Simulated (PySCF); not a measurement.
Isomers of C5H14BP. Method used: PBE0-D3(BJ)/def2-SVP geometry optimisation, gas phase (PySCF). One conformer each; no zero-point energy, no entropy. No frequencies were run at this level. Point groups hold within 0.08 Å.

Question: Order them by energy at this level, lowest first, and give relative energies in kJ/mol.
A. `[BH3-:1][P@H+:2]([CH2:3][CH3:4])[CH:5]1[CH2:6][CH2:7]1` with B1–P2–C3–C4 179°, B1–P2–C5–C6 41°
B. `[BH3-:1][P+:2]([CH3:3])([CH3:4])[CH:5]1[CH2:6][CH2:7]1` with B1–P2–C5–C6 34°
C. `[CH3:1][C@H:2]1[CH2:3][C@H:4]([BH2-:5][PH3+:6])[CH2:7]1` with C3–C4–B5–P6 -52°, C1–C2–C3–C4 139°, C2–C3–C4–B5 104°, C3–C4–C7–C2 16°, C1–C2–C7–C4 -139°

Answer: B (0.0), A (38.6), C (75.1).

As drawn, the lowest has a three-membered ring, which the highest lacks; the highest has a four-membered ring, which the lowest lacks.

```tsv
SMILES	E (Eh)	E rel (kJ/mol)	dipole (D)	point group	A, B, C (MHz)
[BH3-][P+](C)(C)C1CC1	-564.48865	0.0	5.05	–	2817, 1556, 1539
[BH3-][P@H+](CC)C1CC1	-564.47396	38.6	5.06	C1	2750, 1599, 1183
C[C@H]1C[C@H]([BH2-][PH3+])C1	-564.46005	75.1	3.64	Cs	3501, 1260, 1114
```

Time and hardware: 3 timed runs behind this (PBE0-D3(BJ)/def2-SVP geometry optimisation; inputs of 21 atoms) took 90 s to 1.9 min of wall time each, on one thread of Arm Neoverse V1 or Arm Neoverse V2 (where recorded). Some hosts were shared with other jobs, which can slow a run.
